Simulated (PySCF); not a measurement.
NICS in one family of compounds.

Definitions: NICS(0) = −σiso at the ring centroid; NICS(1) = −σiso and NICS(1)zz = −σzz at ±1 Å along the ring normal z. Level: GIAO PBE0/pcSseg-1 (PySCF, non-relativistic, gas phase) on the GFN2-xTB geometries, one conformer each. Atom numbers follow the mapped SMILES.

Question: Order these rings by mean NICS(1)zz, lowest (most negative) first (ppm).
A. ring N4–N5–N6–C7–C8 in `[CH3:1][CH:2]([CH3:3])[n:4]1[n:5][n:6][cH:7][c:8]1[SiH3:9]`
B. ring N3–N4–N5–C6–C7 in `[CH3:1][CH2:2][n:3]1[n:4][n:5][cH:6][c:7]1[O:8][CH3:9]`
C. ring N3–N4–N5–C6–C7 in `[CH3:1][CH2:2][n:3]1[n:4][n:5][cH:6][c:7]1[CH:8]([CH3:9])[CH3:10]`
D. ring N4–N5–N6–C7–C8 in `[CH3:1][SiH:2]([CH3:3])[n:4]1[n:5][n:6][cH:7][c:8]1[SiH3:9]`

Answer: D (-35.1), A (-33.5), C (-31.9), B (-29.0).

```tsv
SMILES	ring	NICS(0)	NICS(1)	NICS(1)zz	HOMA	rms pucker (Å)	ring atoms with four or more neighbours
C[SiH](C)n1nncc1[SiH3]	5-membered ring with 3 N; formal bonds all aromatic	-12.8	-13.9	-35.1	0.93	0.00	0
CC(C)n1nncc1[SiH3]	5-membered ring with 3 N; formal bonds all aromatic	-12.6	-13.4	-33.5	0.97	0.00	0
CCn1nncc1C(C)C	5-membered ring with 3 N; formal bonds all aromatic	-12.7	-12.9	-31.9	0.95	0.00	0
CCn1nncc1OC	5-membered ring with 3 N; formal bonds all aromatic	-12.4	-12.0	-29.0	0.93	0.00	0
```

NICS(0) gives another order. The isotropic NICS(1) gives the same order. HOMA uses Krygowski's 1993 parameters. NICS(1) and NICS(1)zz are means over the two faces.

Timing: 4 timed runs behind this (PBE0/pcSseg-1 NMR shielding; inputs of 18 to 23 atoms) took 31 s to 1.9 min of wall time each, on one thread of Arm Neoverse N1 or Arm Neoverse V1 (where recorded). Some hosts were shared with other jobs, which can slow a run.
